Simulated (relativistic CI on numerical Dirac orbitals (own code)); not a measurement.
Electric-dipole lines of Lr XLIV

Method of calculation: Dirac-Coulomb-Breit CI, KLI orbitals optimised for each configuration, QED by a radiative potential, unscaled Slater integrals (own radial code, finite nucleus).

Configuration list (outside the closed core [Kr]): 4d10 4f14, 4d10 4f13 5s, 4d10 4f12 5s2, 4d10 4f13 5p, 4d10 4f12 5s 5p, 4d10 4f13 5d, 4d10 4f12 5p2, 4d9 4f14 5s, 4d10 4f12 5s 5d, 4d9 4f13 5s2, 4d10 4f13 5f, 4d10 4f12 5p 5d, 4d9 4f13 5s 5p, 4d9 4f14 5p, 4d10 4f13 6s, 4d10 4f13 5g. Levels of other configurations are missing.

| λ vac (nm) | Lower | Upper | A (s⁻¹) | log gf | S velocity/length |
| --- | --- | --- | --- | --- | --- |
| 2.4354 | 4d10 4f13 5s 3F°_3 [5] | 4d9 4f14 5s 3D_2 [111] | 5.79e+12 | 0.41 | 0.94 |
| 2.4358 | 4d10 4f13 5s 3F°_2 [4] | 4d9 4f14 5s 3D_1 [110] | 6.32e+12 | 0.23 | 0.94 |
| 2.7513 | 4d10 4f13 5s 1F°_3 [3] | 4d9 4f14 5s 1D_2 [94] | 4.32e+12 | 0.39 | 0.93 |
| 2.7531 | 4d10 4f13 5p 3D_3 [6] | 4d9 4f14 5p 3P°_2 [113] | 4.56e+12 | 0.41 | 0.91 |
| 2.7557 | 4d10 4f13 5s 3F°_4 [2] | 4d9 4f14 5s 3D_3 [91] | 4.12e+12 | 0.52 | 0.93 |
| 2.7557 | 4d10 4f13 5p 3G_4 [7] | 4d9 4f14 5p 3F°_3 [114] | 4.27e+12 | 0.53 | 0.87 |
| 4.0414 | 4d10 4f13 5p 3G_3 [8] | 4d10 4f13 5d 3G°_3 [58] | 1.35e+12 | 0.36 | 1.02 |
| 4.0455 | 4d10 4f13 5p 3D_3 [6] | 4d10 4f13 5d 3G°_4 [38] | 1.02e+12 | 0.35 | 1.02 |
| 4.0568 | 4d10 4f13 5p 3G_4 [7] | 4d10 4f13 5d 3G°_4 [38] | 1.44e+12 | 0.50 | 1.02 |
| 4.0628 | 4d10 4f13 5p 3D_3 [6] | 4d10 4f13 5d 3F°_3 [35] | 1.83e+12 | 0.50 | 1.01 |
| 4.0911 | 4d10 4f13 5p 3G_3 [8] | 4d10 4f13 5d 3H°_4 [52] | 2.44e+12 | 0.74 | 1.02 |
| 4.0952 | 4d10 4f13 5p 3F_2 [9] | 4d10 4f13 5d 3F°_2 [54] | 1.84e+12 | 0.37 | 1.01 |
| 4.0959 | 4d10 4f13 5p 3G_4 [7] | 4d10 4f13 5d 3H°_5 [34] | 2.44e+12 | 0.83 | 1.02 |
| 4.1226 | 4d10 4f13 5p 3D_3 [6] | 4d10 4f13 5d 3P°_2 [32] | 2.16e+12 | 0.44 | 0.97 |
| 4.6917 | 4d10 4f12 5s2 1I_6 [26] | 4d10 4f12 5s 5p 1I°_6 [200] | 2.12e+12 | 0.96 | 1.00 |
| 4.7188 | 4d10 4f12 5s2 3H_6 [18] | 4d10 4f12 5s 5p 3H°_6 [136] | 2.02e+12 | 0.94 | 1.00 |
| 4.7191 | 4d10 4f12 5s2 3H_5 [22] | 4d10 4f12 5s 5p 3H°_5 [173] | 1.80e+12 | 0.82 | 0.99 |
| 4.7291 | 4d10 4f12 5s2 1D_2 [20] | 4d10 4f12 5s 5p 1F°_3 [147] | 1.84e+12 | 0.64 | 1.04 |
| 4.7296 | 4d10 4f12 5s2 3F_3 [24] | 4d10 4f12 5s 5p 3G°_4 [181] | 1.55e+12 | 0.67 | 1.05 |
| 4.7351 | 4d10 4f12 5s2 3F_4 [19] | 4d10 4f12 5s 5p 3G°_5 [138] | 1.73e+12 | 0.81 | 1.06 |
| 4.7420 | 4d10 4f12 5s2 1G_4 [23] | 4d10 4f12 5s 5p 3F°_4 [178] | 1.53e+12 | 0.67 | 0.99 |
| 4.7475 | 4d10 4f12 5s2 3F_4 [19] | 4d10 4f12 5s 5p 3F°_4 [137] | 1.73e+12 | 0.72 | 1.00 |
| 4.7518 | 4d10 4f12 5s2 1G_4 [23] | 4d10 4f12 5s 5p 3G°_5 [176] | 1.81e+12 | 0.83 | 1.06 |
| 4.7572 | 4d10 4f12 5s2 3H_5 [22] | 4d10 4f12 5s 5p 3I°_6 [168] | 1.98e+12 | 0.94 | 1.08 |
| 4.7593 | 4d10 4f12 5s2 3F_4 [19] | 4d10 4f12 5s 5p 3D°_3 [135] | 1.74e+12 | 0.62 | 0.95 |
| 4.7602 | 4d10 4f12 5s2 1I_6 [26] | 4d10 4f12 5s 5p 1K°_7 [192] | 1.91e+12 | 0.99 | 1.09 |
| 4.7625 | 4d10 4f12 5s2 3H_6 [18] | 4d10 4f12 5s 5p 3I°_7 [134] | 1.98e+12 | 1.00 | 1.08 |
| 4.7667 | 4d10 4f12 5s2 1G_4 [23] | 4d10 4f12 5s 5p 3G°_3 [172] | 1.73e+12 | 0.62 | 0.94 |
| 4.7791 | 4d10 4f12 5s2 3H_6 [18] | 4d10 4f12 5s 5p 3G°_5 [132] | 1.49e+12 | 0.75 | 0.93 |
| 4.7804 | 4d10 4f12 5s2 1I_6 [26] | 4d10 4f12 5s 5p 1H°_5 [188] | 1.65e+12 | 0.79 | 0.91 |
| 4.7808 | 4d10 4f12 5s2 3H_5 [22] | 4d10 4f12 5s 5p 3G°_4 [166] | 1.56e+12 | 0.68 | 0.93 |
| 4.8028 | 4d10 4f13 5s 3F°_4 [2] | 4d10 4f13 5p 3F_4 [13] | 8.61e+11 | 0.43 | 0.97 |
| 4.8083 | 4d10 4f13 5s 3F°_2 [4] | 4d10 4f13 5p 3F_3 [17] | 6.28e+11 | 0.18 | 1.01 |
| 4.8231 | 4d10 4f13 5s 1F°_3 [3] | 4d10 4f13 5p 3F_4 [13] | 5.83e+11 | 0.26 | 1.01 |
| 4.8254 | 4d10 4f13 5s 3F°_3 [5] | 4d10 4f13 5p 3F_3 [17] | 8.11e+11 | 0.30 | 0.96 |
| 4.8377 | 4d10 4f13 5s 3F°_2 [4] | 4d10 4f13 5p 3F_2 [16] | 1.11e+12 | 0.29 | 0.96 |
| 4.8601 | 4d10 4f13 5s 1F°_3 [3] | 4d10 4f13 5p 1F_3 [12] | 1.07e+12 | 0.42 | 0.97 |
| 4.8769 | 4d10 4f13 5s 3F°_4 [2] | 4d10 4f13 5p 3G_5 [10] | 1.39e+12 | 0.74 | 1.03 |
| 4.8777 | 4d10 4f13 5s 3F°_3 [5] | 4d10 4f13 5p 3G_4 [15] | 1.39e+12 | 0.65 | 1.02 |
| 4.8944 | 4d10 4f13 5s 1F°_3 [3] | 4d10 4f13 5p 1D_2 [11] | 1.30e+12 | 0.37 | 0.93 |
| 6.1557 | 4d10 4f13 5d 3H°_5 [34] | 4d10 4f13 5f 3I_6 [182] | 1.06e+12 | 0.89 | 1.01 |
| 7.2321 | 4d10 4f13 5p 3F_3 [17] | 4d10 4f13 5d 3G°_4 [95] | 4.64e+11 | 0.52 | 1.00 |
| 7.2465 | 4d10 4f13 5p 3G_4 [15] | 4d10 4f13 5d 3H°_5 [90] | 6.32e+11 | 0.74 | 1.00 |
| 7.2468 | 4d10 4f13 5p 3F_4 [13] | 4d10 4f13 5d 3G°_5 [72] | 4.46e+11 | 0.59 | 1.00 |
| 7.2531 | 4d10 4f13 5p 3G_5 [10] | 4d10 4f13 5d 3H°_6 [62] | 6.03e+11 | 0.79 | 1.00 |

Terms are leading LS components. Brackets give the number of a level in order of energy, since labels repeat. The list gives strong lines, with weight on those to low levels, among the lowest 200 of 1519 levels, so that lines to higher ones, which can be the strongest, are missing. Levels whose partners in the same complex of configurations lie outside the list can be far off, and so can their lines. Rates are taken at the computed energies, electric ones in the length gauge. A velocity-to-length ratio far from 1 marks an uncertain rate.

At this charge energies of transitions that change n are usually good to better than 1 %, and those within a shell (Δn = 0) to a few per cent.

LS names give the leading component of a level, which can be under half, so a name can repeat, a term be missing and a line seem to break the LS rules.

Timing: the calculation behind this took 1.6 s of wall time on one thread (processor not recorded).
